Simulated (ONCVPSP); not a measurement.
# Building the ONCV potential for einsteinium (PBE, scalar-relativistic).

| Item | Value |
| --- | --- |
| Element | Es |
| Generator | ONCVPSP 4.0.1 |
| Type | optimised norm-conserving Vanderbilt (ONCV) |
| Functional | PBE |
| Relativity | scalar-relativistic |
| Frozen core | [Xe] 4f14 5d10 |
| Valence charge | 21 |
| Reference configuration | 5f11 6s2 6p6 7s2 |
| Partial waves | 6s+7s: rc 2.35 bohr, ncon 3, nbas 7, qcut 6.6 1/bohr, 2 projectors; 6p: rc 2.55 bohr, ncon 4, nbas 8, qcut 6.2 1/bohr, 2 projectors, debl 3.8 Ha; d scattering state at 0.03 Ha: rc 2.65 bohr, ncon 3, nbas 7, qcut 3.9 1/bohr, 2 projectors, debl 3.3 Ha; 5f: rc 1.25 bohr, ncon 4, nbas 9, qcut 15.8 1/bohr, 3 projectors, debl 0.7 Ha |
| Local potential | polynomial inside 1.00 bohr (lpopt 5, dvloc0 3 Ha) |
| Core correction | none |

In the d channel the program set the typed energies aside and used 0.050, 3.350 Ha.

Problem. Does the generator finish with these settings?

Solution. Yes, a potential is produced and its reference levels are reproduced.

Problem. Estimate the cutoffs (Ha) at which the residual kinetic energy of the hardest occupied pseudo-wave falls to 1 and 0.1 mHa per electron.

Solution. 81 Ha and 93 Ha.

Problem. What does a ghost test show?

Solution. Ghosts flagged at negative energy: s at -257.1 eV, p at -25.3 eV; GHOST(+) flagged for d at 118.1 eV. A true bound ghost makes a file unfit for plane-wave use.

Problem. Which valence shell sets the plane-wave cutoff?

Solution. 5f: 81 Ha for 1 mHa per electron, against 13 Ha for 6s.

4 of 4 tests not solved or not reliable.

The ONCVPSP run behind this needed 5.8 s on one thread (processor not recorded).
